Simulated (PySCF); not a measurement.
## [Ti(CN)5]2-: apical angle as a parameter

[Ti(CN)5]2-: Ti(III) (d1), charge -2. The structure is a model geometry with rigid ligands and bond lengths from ionic radii, not a minimum; coordination square pyramidal, point group C4v, metal–donor distances 2.01 Å.

The d shell alone is too small an active space for [Ti(CN)5]2- (an active orbital has only 0.65 squared overlap with the free ion's shell): its levels, fitted parameters, g values and moments show what this model gives and aren't sound predictions.

```
11

Ti    0.000    0.000    0.000
C     0.000    0.000    2.010
N     0.000    0.000    3.175
C     1.979    0.000   -0.349
N     3.127    0.000   -0.551
C    -1.979    0.000   -0.349
N    -3.127    0.000   -0.551
C     0.000    1.979   -0.349
N     0.000    3.127   -0.551
C     0.000   -1.979   -0.349
N     0.000   -3.127   -0.551
```

Method (PySCF 2.14, density fitting): CASSCF(1,5) with orbitals averaged over all microstates of the shell, strongly contracted NEVPT2 on the averaged canonical orbitals; basis x2c-TZVPall on the metal, x2c-SVPall elsewhere; spin-free X2C; IEF-PCM water; spin-orbit coupling by state interaction with the mean-field operator over all roots.

The angle between the apical bond and the four basal bonds is varied.

| apical angle | group | ground | next state (NEVPT2) / cm⁻¹ | orbital energies above the lowest (NEVPT2 fit) / cm⁻¹ | μeff(300 K) / μB |
| --- | --- | --- | --- | --- | --- |
| 90.0° | C4v | 2E | 2B2 206 | 0 0 206 13981 40928 | 1.95 |
| 100.0° | C4v | 2B2 | 2E 1069 | 0 1069 1069 11616 39744 | 1.82 |
| 105.0° | C4v | 2B2 | 2E 2345 | 0 2345 2345 10214 38645 | 1.77 |
| 110.0° | C4v | 2B2 | 2E 3853 | 0 3853 3853 8587 37244 | 1.76 |

At 90.0° the ground state is orbitally degenerate, so the regular structure would distort there (Jahn–Teller).

At 90.0° the next state lies within 300 cm⁻¹, which doesn't decide their order.

NEVPT2 lifts 2B1 from 35191 to 39744 cm⁻¹; on the d shell alone such lifts tend to overshoot. NEVPT2 on the d shell alone tends to put d–d bands too high for such charged or covalently bound ions.

Cost: 4 timed runs behind this (inputs of 11 atoms) took 15 to 17 s of wall time each, on one thread of Arm Neoverse V1. The hosts were shared with other jobs, which can slow a run.
